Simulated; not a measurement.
Minus the highest occupied eigenvalue as an estimate of the ionisation energy, Ga to Ga19+. The LB94 potential has the -1/r tail that LDA and GGA lack but no energy functional. All-electron calculation, Dirac Kohn-Sham, LB94 model potential, spin-unpolarised, spherical densities, finite nucleus; open shells fill j = l - 1/2 first; Fermi nuclear charge, rms radius 3.9973 fm. Program: a radial shooting solver on a logarithmic mesh with Libxc functionals.

species      configuration   HOMO  -e(HOMO) (eV)  <r> (bohr)  IE, NIST (eV)       kind
Ga       [Ar] 3d10 4s2 4p1  4p1/2          6.333        3.04          5.999       exp.
Ga+          [Ar] 3d10 4s2  4s1/2         22.237        2.12         20.515       exp.
Ga2+         [Ar] 3d10 4s1  4s1/2         33.343        1.98         30.726       exp.
Ga3+             [Ar] 3d10  3d5/2         63.556       0.784          63.24       exp.
Ga4+              [Ar] 3d9  3d5/2         87.624       0.743           86.0  semi-emp.
Ga5+              [Ar] 3d8  3d5/2         113.97       0.708            113     theory
Ga6+              [Ar] 3d7  3d5/2         142.43       0.679            141     theory
Ga7+              [Ar] 3d6  3d5/2         172.88       0.652            170     theory
Ga8+              [Ar] 3d5  3d5/2         205.22       0.629            211     theory
Ga9+              [Ar] 3d4  3d3/2         240.14       0.605            244     theory
Ga10+             [Ar] 3d3  3d3/2         276.18       0.586            280     theory
Ga11+             [Ar] 3d2  3d3/2         313.95       0.568            319     theory
Ga12+             [Ar] 3d1  3d3/2         353.41       0.551            356     theory
Ga13+                 [Ar]  3p3/2         468.26       0.580            471  semi-emp.
Ga14+         [Ne] 3s2 3p5  3p3/2         507.57       0.571          508.8  semi-emp.
Ga15+         [Ne] 3s2 3p4  3p3/2         547.80       0.562            548  semi-emp.
Ga16+         [Ne] 3s2 3p3  3p3/2         588.93       0.553            600  semi-emp.
Ga17+         [Ne] 3s2 3p2  3p1/2         637.06       0.538            640  semi-emp.
Ga18+         [Ne] 3s2 3p1  3p1/2         680.36       0.530            677  semi-emp.
Ga19+             [Ne] 3s2  3s1/2         767.82       0.538            766  semi-emp.

Reference values: NIST Atomic Spectra Database (exp. = measured, semi-emp. = semi-empirical, theory = theoretical value adopted there). Spin polarisation and multiplet splitting are left out.

Beside tabulated values, note that spin-unpolarised runs miss the spin-polarisation part of the exchange energy of open shells.

Time and hardware: 20 timed runs behind this took 0.05 to 3.5 s of wall time each (median 0.08 s), on one thread (processor not recorded).
